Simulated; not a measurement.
Reaction (ligand exchange at a B–Cl bond): `C[SiH2]BCl` + HBr → `C[SiH2]BBr` + HCl

Program: an electronic-structure code. Geometries: PBE0-D4/def2-TZVP. ΔE: electronic, gas phase. CCSD(T)/CBS is the MP2 limit (def2-TZVPP, def2-QZVPP) plus CCSD(T) − MP2 in def2-TZVPP, frozen cores. This one scheme is used for every species. DFT in def2-TZVPP. For Br outer-core shells are correlated without core-valence functions, which leaves a few kJ/mol of doubt a bond. Scalar relativity is left out up to krypton. Each species was taken in one conformer, which may not be the lowest.

`C[SiH2]BCl`:

Cartesian coordinates in Å:
```
C -0.909 -0.687 -0.954
Si 0.713 -0.054 -0.265
B 0.517 0.938 1.479
Cl -1.051 1.147 2.215
H -1.599 0.140 -1.134
H -0.757 -1.217 -1.896
H -1.385 -1.372 -0.249
H 1.374 0.869 -1.236
H 1.664 -1.183 -0.036
H 1.433 1.418 2.078
```

HBr:

Cartesian coordinates in Å:
```
Br 0.417 -0.551 -0.164
H -0.417 0.551 0.164
```

`C[SiH2]BBr`:

Cartesian coordinates in Å:
```
C 0.370 1.331 -0.544
Si 0.357 -0.536 -0.430
B -0.781 -1.257 1.065
Br -1.725 -0.077 2.224
H -0.640 1.715 -0.704
H 0.999 1.669 -1.369
H 0.751 1.771 0.380
H 1.741 -1.062 -0.228
H -0.147 -1.138 -1.701
H -0.924 -2.416 1.306
```

HCl:

Z-matrix (Å, degrees):
```
Cl
H 1 1.279
```

```tsv
species	PBE0 energy (Eh)
`C[SiH2]BCl`	-815.96380
HBr	-2574.45886
`C[SiH2]BBr`	-2929.75462
HCl	-460.66547
```

Q: Work out ΔE.

A: ΔE = (-2929.75462) + (-460.66547) − (-815.96380) − (-2574.45886) = 0.00257 Eh = +6.7 kJ/mol. CCSD(T)/CBS gives +2.1 kJ/mol.

Largest T1 diagnostic among the species: 0.012.

In def2-TZVPP, CCSD(T) changes the Hartree–Fock value by −4.7 kJ/mol (the triples alone add −0.4 kJ/mol) and MP2 changes it by −5.9 kJ/mol.

Wall-clock times of runs on species here (2 to 10 atoms): PBE0-D4/def2-TZVPP single point (4 runs), 0.2 to 2.5 s each on 2 to 4 threads; CCSD(T)/def2-QZVPP single point (2 runs), 0.95 to 6.5 s each on 2 threads; PBE0-D4/def2-TZVP relaxation (4 runs), 0.65 to 35 s each on 2 to 4 threads; CCSD(T)/def2-TZVPP single point (4 runs), 0.25 to 68 s each on 2 to 4 threads. They ran on various AMD EPYC and Intel Xeon processors (where recorded). Some hosts were shared with other jobs. The program was a development build.
